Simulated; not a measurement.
Correlation energies from several functionals, in hartree. Species: Tc [Kr] 4d5 5s2; Si4+ [Ne]; Cd+ [Kr] 4d10 5s1; Ne [Ne]; No+ [Rn] 5f14 7s1. All-electron calculation, non-relativistic Kohn-Sham, r2SCAN, spin-polarised, spherical densities, point nucleus; meta-GGA in the generalised Kohn-Sham scheme. Program: a radial shooting solver on a logarithmic mesh with Libxc functionals. Every spin shell is full or empty, so the densities are truly spherical. Functionals are evaluated on that one density, not self-consistently.

functional,Tc,Si4+,Cd+,Ne,No+
PW92,-3.9358,-0.87736,-4.5078,-0.74144,-10.936
PZ,-3.9280,-0.87470,-4.5051,-0.73877,-10.949
Wigner,-2.1779,-0.53543,-2.5021,-0.51522,-5.4697
Chachiyo,-3.8766,-0.86258,-4.4476,-0.72588,-10.826
PBE,-2.1464,-0.39076,-2.5117,-0.34863,-6.5950
PBEsol,-2.4438,-0.46068,-2.8411,-0.40992,-7.3365
LYP,-2.0766,-0.42883,-2.3922,-0.38331,-5.6238
PW91,-2.3255,-0.43444,-2.7135,-0.37996,-7.0517
OP (B88),-2.0015,-0.43444,-2.3254,-0.37835,-5.5455
TPSS,-2.1480,-0.39412,-2.5124,-0.35193,-6.5899
SCAN,-2.1577,-0.37861,-2.5039,-0.34440,-6.6587
r2SCAN,-2.1743,-0.38212,-2.5173,-0.34656,-6.6635
B95,-2.5943,-0.47023,-3.0507,-0.38887,-8.2475

Run times: 5 timed runs behind this needed 0.15 to 0.51 s of wall time each (median 0.32 s), on one thread (processor not recorded).
